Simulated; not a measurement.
Polarisability of neutral seaborgium, [Rn] 5f14 6d4 7s2, at imaginary frequency. Calculated with a radial shooting solver on a logarithmic mesh with Libxc functionals: scalar-relativistic Kohn-Sham, LDA (Slater exchange, Perdew-Wang correlation), spin-polarised, spherical densities, finite nucleus; open shells are filled with parallel spins first (spin-orbit coupling, left out, can overturn this in heavy ions); Fermi nuclear charge, rms radius 5.97 fm (estimated from 0.836 A^(1/3) + 0.57 fm). Response by self-consistent Sternheimer equations with the Hartree and adiabatic LDA kernel, the relativistic mass of each level held fixed and spin-orbit coupling left out.

w (hartree)  alpha1(iw) (bohr^3)
0.00266                    61.47
0.0143                     61.19
0.0360                     59.71
0.0697                     55.69
0.118                      48.53
0.186                      39.16
0.280                      29.30
0.413                      20.55
0.605                      13.68
0.892                      8.699
1.35                       5.269
2.12                       2.973
3.59                       1.485
6.94                      0.5799
17.5                      0.1308

Static values: alpha1 = 61.48 bohr^3 (9.111 angstrom^3; uncoupled 127.5). C6 = 793.7, triple-dipole C9 = 33030 atomic units. One-pole (London) frequency 4 C6 / (3 alpha1^2) = 0.280 hartree, against 0.166 for minus the highest occupied eigenvalue. Recommended static value: 40 bohr^3 (Schwerdtfeger and Nagle, 2023 table).

Run time: the run behind this took 2.8 s (wall time) on one thread (processor not recorded).
